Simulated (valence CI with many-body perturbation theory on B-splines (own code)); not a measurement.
Level structure of Bk⁶⁵⁺

Calculated by relativistic CI+MBPT: four valence electrons over a frozen Dirac-Fock core [Ar] 3d10, a basis of 11 s, 11 p, 10 d, 8 f, 5 g, 2 h functions for each j, with the one-electron correlation potential Σ1, the two-electron term Σ2, the three-electron term Σ3, Breit, model QED; selected CI, second order for the rest, scaled by the run's own slope (own B-spline code, finite nucleus).

No measured spectrum was set against this ion. As an estimate, large intervals hold to a few tenths of a per cent, small ones and those within an open d or f shell to about a per cent. Among the levels kept, up to 570 cm⁻¹ of a level comes from second order outside the variational space, and about a tenth of that is noise between levels of different J, which matters for small intervals.

Levels 46 to 90 of 178, with energies above the lowest level, (4s^2 4p1/2^2) J=0. "Leading %" is the weight of the configuration and term that name the level; weights of strongly mixed levels are sums over their largest components and can fall short. In the jj column 3d3/2^4 stands for four electrons in 3d with j = 3/2. Lifetimes count E1, E2, E3, M1 and M2 decay at the calculated energies, and are blank where another channel may lead or the interval is too uncertain; long ones can be off by a factor of two.

```
No.  Configuration  Term  J  E (eV)  Leading %                   Leading jj  Lifetime  Second component
 46        4s4p²4d    ³D  3  1241.8         28  4s 4p1/2 4p3/2 4d3/2 (97 %)    116 fs   19 % 4s4p²4d ¹F
 47        4s4p²4d    ³P  1  1242.8         21  4s 4p1/2 4p3/2 4d3/2 (98 %)    115 fs   15 % 4s4p²4d ⁵P
 48        4s4p²4d    ³D  2  1244.5         30  4s 4p1/2 4p3/2 4d3/2 (95 %)   93.0 fs   19 % 4s4p²4d ⁵P
 49        4s4p²4d    ³D  1  1246.1         39  4s 4p1/2 4p3/2 4d3/2 (98 %)    121 fs   19 % 4s4p²4d ⁵P
 50        4s4p²4d    ³G  3  1246.5         34  4s 4p1/2 4p3/2 4d3/2 (98 %)    125 fs   19 % 4s4p²4d ³F
 51        4s4p²4d    ³D  1  1265.0         40  4s 4p1/2 4p3/2 4d3/2 (96 %)   61.5 fs   23 % 4s4p²4d ¹P
 52        4s4p²4d    ³F  2  1268.3         32  4s 4p1/2 4p3/2 4d3/2 (90 %)   61.3 fs   18 % 4s4p²4d ¹D
 53        4s4p²4d    ³P  0  1269.4         70  4s 4p1/2 4p3/2 4d3/2 (84 %)   69.1 fs   14 % 4s4p²4d ¹S
 54        4s4p²4d    ⁵D  4  1289.9         47  4s 4p1/2 4p3/2 4d5/2 (99 %)   28.5 ps   34 % 4s4p²4d ⁵F
 55        4s4p²4d    ³G  5  1305.2         62  4s 4p1/2 4p3/2 4d5/2 (99 %)   28.3 ps   37 % 4s4p²4d ⁵F
 56        4s4p²4d    ³P  2  1306.1         36  4s 4p1/2 4p3/2 4d5/2 (98 %)    609 fs   17 % 4s4p²4d ⁵P
 57        4s4p²4d    ³F  3  1314.1         41  4s 4p1/2 4p3/2 4d5/2 (97 %)    657 fs   22 % 4s4p²4d ⁵P
 58        4s4p²4d    ³D  3  1320.4         62  4s 4p1/2 4p3/2 4d5/2 (98 %)    468 fs    9 % 4s4p²4d ¹F
 59        4s4p²4d    ³P  1  1321.7         36  4s 4p1/2 4p3/2 4d5/2 (96 %)    707 fs   28 % 4s4p²4d ³D
 60        4s4p²4d    ¹G  4  1324.1         40  4s 4p1/2 4p3/2 4d5/2 (95 %)    703 fs   35 % 4s4p²4d ³F
 61        4s4p²4d    ¹D  2  1324.8         31  4s 4p1/2 4p3/2 4d5/2 (89 %)    380 fs   15 % 4s4p²4d ³F
 62        4s4p²4d    ³D  3  1330.7         41  4s 4p1/2 4p3/2 4d5/2 (97 %)    152 fs   26 % 4s4p²4d ³F
 63         4s²4d²    ³F  2  1333.3         61          4s^2 4d3/2^2 (82 %)   50.9 fs    18 % 4s²4d² ¹D
 64        4s4p²4d    ³F  4  1333.3         56  4s 4p1/2 4p3/2 4d5/2 (94 %)    226 fs   27 % 4s4p²4d ³G
 65        4s4p²4d    ³D  1  1334.9         39  4s 4p1/2 4p3/2 4d5/2 (96 %)    313 fs   25 % 4s4p²4d ¹P
 66        4s4p²4d    ³S  1  1343.7         29  4s 4p1/2 4p3/2 4d5/2 (97 %)    284 fs   15 % 4s4p²4d ³D
 67        4s4p²4d    ³P  0  1343.8         48  4s 4p1/2 4p3/2 4d5/2 (78 %)    226 fs   28 % 4s4p²4d ¹S
 68        4s4p²4d    ³D  2  1345.7         40  4s 4p1/2 4p3/2 4d5/2 (95 %)    178 fs   25 % 4s4p²4d ¹D
 69         4s²4d²    ³P  0  1346.7         52          4s^2 4d3/2^2 (72 %)   54.7 fs    21 % 4s²4d² ¹S
 70        4s4p²4d    ¹F  3  1347.3         45  4s 4p1/2 4p3/2 4d5/2 (95 %)    167 fs   26 % 4s4p²4d ³F
 71        4s4p²4d    ³P  2  1350.1         42  4s 4p1/2 4p3/2 4d5/2 (95 %)    135 fs   17 % 4s4p²4d ³F
 72          4p³4d   ³D°  2  1402.0         29   4p1/2^2 4p3/2 4d3/2 (92 %)    403 fs    19 % 4p³4d ³F°
 73         4s²4d²    ³F  3  1406.2         63      4s^2 4d3/2 4d5/2 (63 %)    136 fs   15 % 4s²4p4f ³F
 74          4p³4d   ³P°  0  1407.2         61   4p1/2^2 4p3/2 4d3/2 (93 %)    334 fs    22 % 4p³4d ⁵D°
 75         4s²4d²    ¹G  4  1408.1         45      4s^2 4d3/2 4d5/2 (57 %)    148 fs   21 % 4s²4p4f ³G
 76          4p³4d   ³D°  1  1411.0         34   4p1/2^2 4p3/2 4d3/2 (96 %)    273 fs    27 % 4p³4d ³P°
 77          4p³4d   ³F°  3  1412.5         27   4p1/2^2 4p3/2 4d3/2 (95 %)    214 fs    21 % 4p³4d ³G°
 78         4s²4d²    ³P  2  1413.9         33      4s^2 4d3/2 4d5/2 (69 %)    113 fs    21 % 4s²4d² ¹D
 79          4s4p³   ³P°  2  1416.0         50            4s 4p3/2^3 (99 %)    179 fs    19 % 4s4p³ ⁵S°
 80         4s²4d²    ³P  1  1419.4         93      4s^2 4d3/2 4d5/2 (93 %)   89.2 fs                  
 81         4s²4d²    ³F  3  1421.9         30      4s^2 4p3/2 4f5/2 (65 %)    210 fs   29 % 4s²4p4f ³F
 82        4s²4p4f    ³D  2  1425.2         36      4s^2 4p3/2 4f5/2 (74 %)    295 fs   35 % 4s²4p4f ³F
 83        4s²4p4f    ³D  1  1426.5         98      4s^2 4p3/2 4f5/2 (98 %)   1.14 ps                  
 84        4s²4p4f    ³G  4  1433.9         35      4s^2 4p3/2 4f5/2 (45 %)    259 fs   34 % 4s²4p4f ³F
 85          4s4p³   ¹P°  1  1438.9         35            4s 4p3/2^3 (99 %)   78.1 fs    25 % 4s4p³ ³D°
 86        4s²4p4f    ³G  5  1446.2         98      4s^2 4p3/2 4f7/2 (98 %)   1.62 ps                  
 87        4s²4p4f    ³D  3  1446.4         43      4s^2 4p3/2 4f7/2 (97 %)   1.78 ps   36 % 4s²4p4f ¹F
 88        4s²4p4f    ¹G  4  1448.3         43      4s^2 4p3/2 4f7/2 (63 %)    655 fs   34 % 4s²4p4f ³F
 89        4s4p4d²   ⁵G°  2  1452.0         55      4s 4p1/2 4d3/2^2 (96 %)    315 fs  33 % 4s4p4d² ³F°
 90        4s²4p4f    ¹D  2  1457.7         55      4s^2 4p3/2 4f7/2 (92 %)   1.41 ps   33 % 4s²4p4f ³D
```

Run time: the run behind this needed 2.8 min of wall time on one thread of Arm Neoverse V1. The host was shared with other jobs.
